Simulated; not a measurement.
Results of a calculation; reference values are marked as such.
All-electron atom: Mc I in [Rn] 5f14 6d10 7s2 7p3 (a chosen configuration; the ground configuration is not known).

Code: a radial shooting solver on a logarithmic mesh with Libxc functionals. Model: scalar-relativistic Kohn-Sham, SCAN, spin-unpolarised, spherical densities, finite nucleus; meta-GGA in the generalised Kohn-Sham scheme; Fermi nuclear charge, rms radius 6.1 fm (estimated from 0.836 A^(1/3) + 0.57 fm).

Energy parts (eV):
part                       energy
total                 -1372383.62
kinetic                1862604.14
electron-nucleus      -3698553.24
Hartree                 483134.74
exchange-correlation    -19569.27

Orbitals (lengths in bohr, moments of r in powers of bohr; r(90%) holds 90 % of the orbital's charge):
\begin{tabular}{lrrrrrr}
orbital & occ. & eigenvalue (eV) & <r^4> & r(90%) & <r^2> & <r> \\ \hline
1s & 2 & -207047.9 & 5.219e-08 & 0.0179 & 0.0001275 & 0.009298 \\
2s & 2 & -42784.72 & 6.214e-06 & 0.0621 & 0.001845 & 0.03908 \\
2p & 6 & -31477.32 & 8.051e-06 & 0.0662 & 0.001988 & 0.04012 \\
3s & 2 & -11568.21 & 0.0002229 & 0.151 & 0.01208 & 0.1024 \\
3p & 6 & -8558.333 & 0.0003484 & 0.170 & 0.01490 & 0.1131 \\
3d & 10 & -6830.491 & 0.0002852 & 0.162 & 0.01283 & 0.1048 \\
4s & 2 & -3364.855 & 0.004145 & 0.312 & 0.05395 & 0.2185 \\
4p & 6 & -2391.568 & 0.006992 & 0.357 & 0.06961 & 0.2476 \\
4d & 10 & -1732.287 & 0.008562 & 0.377 & 0.07534 & 0.2561 \\
4f & 14 & -1135.582 & 0.007665 & 0.368 & 0.06772 & 0.2426 \\
5s & 2 & -901.2482 & 0.05899 & 0.604 & 0.2067 & 0.4301 \\
5p & 6 & -576.6389 & 0.1097 & 0.706 & 0.2801 & 0.4999 \\
5d & 10 & -333.2528 & 0.1842 & 0.806 & 0.3562 & 0.5612 \\
6s & 2 & -175.6366 & 0.9643 & 1.21 & 0.8330 & 0.8652 \\
5f & 14 & -112.5388 & 0.4005 & 0.979 & 0.4966 & 0.6552 \\
6p & 6 & -86.1473 & 2.422 & 1.53 & 1.302 & 1.080 \\
6d & 10 & -21.9993 & 9.993 & 2.17 & 2.473 & 1.470 \\
7s & 2 & -18.5462 & 36.47 & 3.02 & 4.892 & 2.084 \\
7p & 3 & -4.4902 & 238.4 & 4.84 & 11.95 & 3.226 \\
\end{tabular}

The highest occupied level is 7p at -4.490 eV. Summed over all electrons, <r^2> = 94.93 bohr^2, which gives a Langevin (diamagnetic) susceptibility term of -75.2 x 10^-6 cm^3/mol. The electron density at the nucleus is 5.382e+07 e/bohr^3 (large components only). The density falls to 0.001 e/bohr^3 at r = 4.90 bohr.

The calculation behind this took 0.18 s of wall time on one thread (processor not recorded).
